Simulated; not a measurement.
Results of a calculation; reference values are marked as such.
Gd2+, configuration [Xe] 4f7 5d1.

Code: a radial shooting solver on a logarithmic mesh with Libxc functionals. Model: Dirac Kohn-Sham, RPBE, spin-unpolarised, spherical densities, point nucleus; open shells fill j = l - 1/2 first.

Energy parts (eV):
total: -306942.14
kinetic: 334772.63
electron-nucleus: -753233.73
Hartree: 118320.11
exchange-correlation: -6801.16

Orbitals (lengths in bohr, moments of r in powers of bohr):
| orbital | occ. | eigenvalue (eV) | <r> | <r^4> |
|---|---|---|---|---|
| 1s1/2 | 2 | -50067.45 | 0.02190 | 1.140e-06 |
| 2s1/2 | 2 | -8273.589 | 0.09274 | 0.0001808 |
| 2p1/2 | 2 | -7855.445 | 0.07746 | 0.0001119 |
| 2p3/2 | 4 | -7159.620 | 0.08430 | 0.0001470 |
| 3s1/2 | 2 | -1844.464 | 0.2439 | 0.007023 |
| 3p1/2 | 2 | -1663.544 | 0.2336 | 0.006389 |
| 3p3/2 | 4 | -1520.793 | 0.2467 | 0.007834 |
| 3d3/2 | 4 | -1209.000 | 0.2187 | 0.005673 |
| 3d5/2 | 6 | -1177.903 | 0.2228 | 0.006043 |
| 4s1/2 | 2 | -382.3261 | 0.5528 | 0.1732 |
| 4p1/2 | 2 | -311.9171 | 0.5648 | 0.1973 |
| 4p3/2 | 4 | -280.1866 | 0.5943 | 0.2414 |
| 4d3/2 | 4 | -164.3241 | 0.6302 | 0.3457 |
| 4d5/2 | 6 | -158.5881 | 0.6406 | 0.3691 |
| 5s1/2 | 2 | -63.2548 | 1.333 | 5.890 |
| 5p1/2 | 2 | -43.9003 | 1.490 | 9.715 |
| 5p3/2 | 4 | -39.5376 | 1.581 | 12.35 |
| 4f5/2 | 6 | -22.5362 | 0.8575 | 2.553 |
| 4f7/2 | 1 | -21.7826 | 0.8698 | 2.746 |
| 5d3/2 | 1 | -15.2668 | 2.358 | 74.97 |
| 5d5/2 | 0 | -14.9113 | 2.409 | 81.30 |

The highest occupied level is 5d3/2 at -15.267 eV. For comparison, the ionisation energy in NIST's Atomic Spectra Database is 20.54 eV (semi-empirical). In exact Kohn-Sham theory the highest level is minus the ionisation energy, but local and semilocal functionals leave it too shallow, through self-interaction and a potential that decays too fast; potentials with the right tail come closer. The density falls to 0.001 e/bohr^3 at r = 3.70 bohr. Summed over all electrons, <r^2> = 42.54 bohr^2, which gives a Langevin (diamagnetic) susceptibility term of -33.7 x 10^-6 cm^3/mol.

Beside tabulated values, note that spin-unpolarised runs miss the spin-polarisation part of the exchange energy of open shells.

The run behind this took 0.25 s (wall time) on one thread (processor not recorded).
